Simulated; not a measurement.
Calculation: PBE-D3(BJ)/def2-SVP. Gas-phase values, no solvent. One relaxed conformer stands for a flexible species; it need not be the lowest.

Reference species: cubic cage (HSiO1.5)7(methylSiO1.5) (neutral, multiplicity 1).

```json
{
  "LUMO": "-0.26 eV",
  "HOMO–LUMO gap": "6.83 eV"
}
```

Changed species: cubic cage (HSiO1.5)7(allylSiO1.5) (Y = allyl; the reference has Y = methyl).

Task: What does the change do to the LUMO and HOMO–LUMO gap?

Result: the LUMO decreases by 0.55 eV, to -0.81 eV; the HOMO–LUMO gap drops by 1.54 eV, to 5.29 eV.
